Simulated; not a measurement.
Charge is removed step by step from the 6s1/2 level of the actinium ion Ac+, starting from [Rn] 7s2. Method: Dirac Kohn-Sham, PBE, spin-unpolarised, spherical densities, point nucleus; computed with a radial shooting solver on a logarithmic mesh with Libxc functionals.

| removed (e) | E - E(0) (eV) | eigenvalue (eV) | E minus straight line (eV) |
|---|---|---|---|
| 0 | 0.000 | -47.399 | 0.000 |
| 0.1 | 4.796 | -48.514 | -0.514 |
| 0.2 | 9.703 | -49.637 | -0.916 |
| 0.3 | 14.723 | -50.770 | -1.206 |
| 0.4 | 19.857 | -51.912 | -1.381 |
| 0.5 | 25.106 | -53.062 | -1.442 |
| 0.6 | 30.470 | -54.221 | -1.388 |
| 0.7 | 35.950 | -55.387 | -1.217 |
| 0.8 | 41.548 | -56.561 | -0.929 |
| 0.9 | 47.263 | -57.742 | -0.524 |
| 1 | 53.096 | -58.931 | 0.000 |

Removing the whole electron costs 53.096 eV by Delta-SCF, against 47.399 eV from minus the eigenvalue at the starting occupation. Slater's transition state (half an electron removed) gives 53.062 eV. Integrating minus the eigenvalue over the occupation (Janak's theorem) gives 53.096 eV. The mean slope of the eigenvalue, de/dn, is 11.5 eV per electron.

Run times: 11 timed runs behind this took 0.19 to 0.21 s of wall time each (median 0.2 s), on one thread (processor not recorded).
